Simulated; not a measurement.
All-electron atom: Sg15+ in [Rn] 5f5. All-electron calculation, non-relativistic Kohn-Sham, TPSS, spin-polarised, spherical densities, point nucleus; open shells are filled with parallel spins first (spin-orbit coupling, left out, can overturn this in heavy ions); meta-GGA in the generalised Kohn-Sham scheme; relativity is left out, which matters for an element this heavy. Program: a radial shooting solver on a logarithmic mesh with Libxc functionals.

Normalised radial functions P(r) = r R(r), r in bohr:

r	6s up
0.001287	0.0639
0.001983	0.0911
0.003055	0.1240
0.004668	0.1556
0.00719	0.1706
0.01107	0.1374
0.01692	0.0240
0.02607	-0.1623
0.04015	-0.2733
0.06135	-0.0705
0.0945	0.3368
0.1456	0.1529
0.2224	-0.4967
0.3426	0.0622
0.5278	0.6889
0.8064	-0.6413
1.242	-1.1065
1.913	-0.2665
2.924	-0.0099

6s up: eigenvalue -309.90 eV, 5 radial nodes at r = 0.0180, 0.0661, 0.160, 0.335, 0.681 bohr, <r> = 1.11 bohr, 90 % of the charge inside 1.52 bohr.

Time and hardware: the calculation behind this took 0.28 s (wall time) on one thread (processor not recorded).
